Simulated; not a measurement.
Species: neutral iodine. Configuration: [Kr] 4d10 5s2 5p5. Method: scalar-relativistic Kohn-Sham, exchange-only LDA, spin-polarised, spherical densities, finite nucleus; open shells are filled with parallel spins first (spin-orbit coupling, left out, can overturn this in heavy ions); Fermi nuclear charge, rms radius 4.75 fm; computed with a radial shooting solver on a logarithmic mesh with Libxc functionals.

Normalised radial functions P(r) = r R(r), r in bohr:

```
   r/bohr * 4d down, o 5s down, + 5p down (the largest magnitude, 1.13, reaches the edge; | marks zero, & curves that meet)
 0.002242                             &o
 0.003014                             &o
  0.00402                             & o
 0.005362                             & o
 0.007152                             & o
 0.009539                             &  o
  0.01272                             *+ o
  0.01697                             *+ o
  0.02263                             * &
  0.03043                             |&+
  0.04058                            o| *+
  0.05413                          o  |  &
  0.07219                         o   |  + *
  0.09629                         o   | +      *
   0.1284                            &|           *
   0.1713                         +   |   o          *
   0.2285                        +    |      o     *
   0.3072                          +  |   o *
   0.4097                      *  o   |  +
   0.5464         *         o         |      +
   0.7288  *                   o      |      +
    0.972    *                        +   o
    1.296            *      +         |               o
    1.729             +       *       |                   o
    2.306             +            *  |               o
    3.101                 +          *|       o
    4.136                      +      *  o
    5.516                          +  *o
    7.357                            +&
```

4d down: eigenvalue -48.747 eV, 1 radial node at r = 0.353 bohr, <r> = 0.923 bohr, 90 % of the charge inside 1.41 bohr. 5s down: eigenvalue -16.035 eV, 4 radial nodes at r = 0.0338, 0.134, 0.359, 0.882 bohr, <r> = 1.96 bohr, 90 % of the charge inside 2.88 bohr. 5p down: eigenvalue -5.709 eV, 3 radial nodes at r = 0.119, 0.362, 0.960 bohr, <r> = 2.52 bohr, 90 % of the charge inside 3.84 bohr.

Cost: the run behind this took 0.19 s on one thread (processor not recorded).
